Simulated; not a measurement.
The actinium ion Ac56+, configuration [Ar] 3d10 4s2 4p3.

Method: non-relativistic Kohn-Sham, PBE, spin-polarised, spherical densities, point nucleus; open shells are filled with parallel spins first (spin-orbit coupling, left out, can overturn this in heavy ions); relativity is left out, which matters for an element this heavy; computed with a radial shooting solver on a logarithmic mesh with Libxc functionals.

Energy parts (Ry):
total: -42504.9757
kinetic: 42501.3067
electron-nucleus: -91936.6916
Hartree: 7504.6210
exchange-correlation: -574.2118

Orbitals (lengths in bohr, moments of r in powers of bohr; <r^-3> diverges for s and p1/2; r(90%) holds 90 % of the orbital's charge):
orbital,occ.,eigenvalue (Ry),<r^-3>,r(90%),<r>,<r^2>
1s up,1,-7122.866,-,0.0302,0.01699,0.0003858
1s down,1,-7122.585,-,0.0302,0.01699,0.0003858
2s up,1,-1415.122,-,0.109,0.07109,0.005917
2s down,1,-1414.976,-,0.109,0.07109,0.005917
2p up,3,-1376.035,25440,0.0966,0.05997,0.004347
2p down,3,-1375.791,25440,0.0966,0.05997,0.004347
3s up,1,-511.6666,-,0.252,0.1741,0.03445
3s down,1,-511.3997,-,0.252,0.1740,0.03440
3p up,3,-493.4651,5983,0.244,0.1649,0.03135
3p down,3,-493.1657,5984,0.244,0.1649,0.03131
3d up,5,-460.2558,1083,0.219,0.1428,0.02361
3d down,5,-459.9909,1084,0.218,0.1427,0.02358
4s up,1,-257.4394,-,0.470,0.3346,0.1256
4s down,1,-256.0642,-,0.471,0.3348,0.1258
4p up,3,-249.2055,2085,0.467,0.3292,0.1224
4p down,0,-247.8448,2087,0.468,0.3293,0.1225
4d up,0,-234.8139,367.3,0.455,0.3144,0.1128
4d down,0,-233.5630,369.3,0.455,0.3141,0.1127
5s up,0,-154.7317,-,0.758,0.5493,0.3371
5s down,0,-154.1633,-,0.760,0.5501,0.3381

The highest occupied level is 4p up at -3390.6 eV. Summed over all electrons, <r^2> = 1.150 bohr^2, which gives a Langevin (diamagnetic) susceptibility term of -0.911 x 10^-6 cm^3/mol. Virial ratio -V/T = 2.00009. The electron density at the nucleus is 5.094e+05 e/bohr^3. The density falls to 0.001 e/bohr^3 at r = 0.83 bohr. Spin moment in Bohr magnetons: 3.

Cost: the run behind this took 0.12 s on one thread (processor not recorded).
